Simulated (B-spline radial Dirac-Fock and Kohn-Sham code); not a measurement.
# K emission of Rn³⁺

System: the Rn³⁺ ion in the configuration [Xe] 4f14 5d10 6s2 6p3.

The run's input, task.json:

```json
{"items": [{
  "Z": 86,
  "q": 3,
  "cfg": [[1, 0, 2], [2, 0, 2], [2, 1, 6], [3, 0, 2], [3, 1, 6], [3, 2, 10], [4, 0, 2], [4, 1, 6], [4, 2, 10], [4, 3, 14], [5, 0, 2], [5, 1, 6], [5, 2, 10], [6, 0, 2], [6, 1, 3]],
  "A": 222,
  "rrms": 5.6915,
  "do": ["binding", "quiet", "decay"],
  "holes": ["K", "L1", "L2", "L3", "M1", "M2", "M3", "M4", "M5", "N1", "N2", "N3", "N4", "N5", "N6", "N7"]
}]}
```

Launch: `python xray_run.py task.json out`

Calculated with a radial atomic solver, using independent-particle radiative and Coulomb Auger rates from relativistic LDA hole-state orbitals, with Dirac-Fock energies.

```csv
line,multipole,energy (eV),rate (s⁻¹),share (%)
K-L1,M1,80336.9,7.32e+13,0.0698
K-L2,E1,81061.9,3.10e+16,29.6
K-L3,E1,83780.7,5.13e+16,48.8
K-M1,M1,93909.0,2.32e+13,0.0221
K-M2,E1,94234.4,5.72e+15,5.44
K-M3,E1,94855.3,1.12e+16,10.7
K-M4,E2,95377.4,1.76e+14,0.167
K-M5,E2,95505.4,2.08e+14,0.198
K-N2,E1,97437.5,1.39e+15,1.33
K-N3,E1,97594.7,2.79e+15,2.65
K-N4,E2,97827.2,4.87e+13,0.0464
K-N5,E2,97856.5,5.77e+13,0.0550
K-O2,E1,–,3.02e+14,0.287
K-O3,E1,98263.4,5.95e+14,0.567
K-P2,E1,98389.8,2.53e+13,0.0241
K-P3,E1,98394.7,5.01e+13,0.0477
```

The listed lines hold 100.0 % of the radiative rate. A dash stands for an energy that rests on an unreliable hole state. The radiative width is 69.1 eV in the length form and 70.7 eV in the velocity form; the two differ because the transition energies are not eigenvalue differences of the potential that gave the orbitals. Kα2/Kα1 is 0.605 and Kβ/Kα is 0.275.
